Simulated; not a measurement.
Species: Ts I. Configuration: [Rn] 5f14 6d10 7s1 7p6 (a chosen configuration; the ground configuration is not known). Calculated with a radial shooting solver on a logarithmic mesh with Libxc functionals: scalar-relativistic Kohn-Sham, Wu-Cohen GGA, spin-polarised, spherical densities, point nucleus; open shells are filled with parallel spins first (spin-orbit coupling, left out, can overturn this in heavy ions).

Local quantities along the radius. ELF = 1/(1 + alpha^2) is the electron localisation function; alpha = (tau - tau_W)/tau_unif compares the Pauli kinetic energy density with that of the uniform gas (summed over spins). tau is taken from the large components.

r (bohr)	ELF	alpha
0.0004298	1.000	0.007433
0.0005919	1.000	0.009772
0.0008086	1.000	0.01310
0.001114	1.000	0.01837
0.001521	0.999	0.02679
0.002095	0.998	0.04211
0.002862	0.995	0.07116
0.003941	0.982	0.1356
0.005385	0.925	0.2846
0.007415	0.703	0.6507
0.01013	0.392	1.246
0.01395	0.356	1.344
0.01906	0.598	0.8205
0.02625	0.759	0.5628
0.03586	0.640	0.7498
0.04938	0.354	1.351
0.06746	0.529	0.9434
0.0929	0.684	0.6798
0.1269	0.385	1.263
0.1748	0.541	0.9212
0.2388	0.673	0.6978
0.3288	0.301	1.523
0.4528	0.614	0.7935
0.6186	0.542	0.9200
0.852	0.459	1.086
1.164	0.567	0.8733
1.603	0.408	1.206
2.19	0.456	1.093
3.016	0.644	0.7429
4.12	0.508	0.9846
5.673	0.116	2.760
7.751	0.005	14.43

On this mesh the ELF has minima near r = 0.012, 0.049, 0.15, 0.33, 0.73, 1.9 bohr, which separate the shells, and maxima near 0.026 (0.76), 0.093 (0.68), 0.21 (0.68), 0.53 (0.64), 1.2 (0.57), 3.0 (0.64).

Cost: the calculation behind this took 0.47 s on one thread (processor not recorded).
